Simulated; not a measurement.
Values are calculated unless marked as measured or tabulated.
Correlation energies from several functionals, in hartree. Species: Lu2+ [Xe] 4f14 6s1; Th4+ [Rn]; I2+ [Kr] 4d10 5s2 5p3. Code: a radial shooting solver on a logarithmic mesh with Libxc functionals. Model: non-relativistic Kohn-Sham, exchange-only PBE, spin-polarised, spherical densities, point nucleus. Every spin shell is full or empty, so the densities are truly spherical. Functionals are evaluated on that one density, not self-consistently.

functional     Lu2+     Th4+      I2+
PW92        -7.1375  -9.2438  -4.9519
VWN5        -7.1675  -9.2802  -4.9739
PZ          -7.1411  -9.2553  -4.9486
Wigner      -3.7150  -4.6797  -2.6697
PBE         -4.1381  -5.4526  -2.7603
LYP         -3.7333  -4.7580  -2.6041
PW91        -4.4496  -5.8523  -2.9857
AM05        -6.7082  -8.7283  -4.6200
OP (B88)    -3.6524  -4.6802  -2.5251
B95         -5.1464  -6.8350  -3.3822
Tao-Mo      -4.0407  -5.3371  -2.6682

Timing: 3 timed runs behind this took 0.21 to 0.28 s of wall time each, on one thread (processor not recorded).
